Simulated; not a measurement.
Basis sets compared for Cu(NCMe)H (C₂H₄CuN). Total charge 0; singlet. Geometry B3LYP-D4/def2-SVP. The program on 4 threads of Arm Neoverse V2 on a shared host; times are rough, and most runs start from earlier orbitals.

```xyz
8

Cu   -1.9565    0.7184    1.9025
N    -0.6420    0.2442    0.6275
C     0.1586   -0.0533   -0.1524
C     1.1651   -0.4276   -1.1328
H     0.6931   -0.9574   -1.9742
H     1.9143   -1.0882   -0.6706
H     1.6708    0.4717   -1.5163
H    -3.0034    1.0922    2.9165
```

The 6-31G sets use Cartesian d functions. B3LYP takes the VWN-RPA correlation.

Binding counts from free atoms (Cu doublet, N quartet, C triplet, H doublet) in the same basis, without a counterpoise term.

| level | functions | energy (Eh) | HOMO (eV) | LUMO (eV) | binding per atom (eV) | wall time |
| --- | --- | --- | --- | --- | --- | --- |
| HF/6-31G | 64 | -1771.0580 | -7.45 | 2.70 | 2.58 | 0.25 s |
| HF/def2-TZVP | 162 | -1771.4732 | -7.98 | 2.22 | 2.60 | 0.75 s |
| PBE-D4/def2-SVP | 93 | -1773.1297 | -4.43 | -1.40 | 4.05 | 0.6 s |
| PBE-D4/def2-TZVP | 162 | -1773.5361 | -4.71 | -1.61 | 3.98 | 1.1 s |
| r2SCAN-D4/def2-TZVP | 162 | -1773.8498 | -4.74 | -1.38 | 3.86 | 2.1 s |
| B3LYP-D4/6-31G | 64 | -1773.5809 | -4.92 | -0.65 | 3.87 | 0.65 s |
| B3LYP-D4/def2-TZVP | 162 | -1774.0035 | -5.57 | -0.88 | 3.84 | 1.4 s |
| PBE0-D4/def2-SVP | 93 | -1773.1352 | -5.40 | -0.47 | 3.89 | 0.8 s |
| PBE0-D4/def2-TZVP (with forces) | 162 | -1773.5296 | -5.68 | -0.63 | 3.83 | 2 s |

Q: Estimate the rows for PBE-D4/def2-TZVPD, r2SCAN-D4/def2-TZVPD, PBE0-D4/def2-TZVPD.

A: 
```tsv
level	functions	energy (Eh)	HOMO (eV)	LUMO (eV)	binding per atom (eV)	wall time
PBE-D4/def2-TZVPD	195	-1773.5373	-4.72	-1.70	3.98	1.5 s
r2SCAN-D4/def2-TZVPD	195	-1773.8507	-4.74	-1.47	3.86	2.9 s
PBE0-D4/def2-TZVPD	195	-1773.5306	-5.69	-0.76	3.84	1.7 s
```
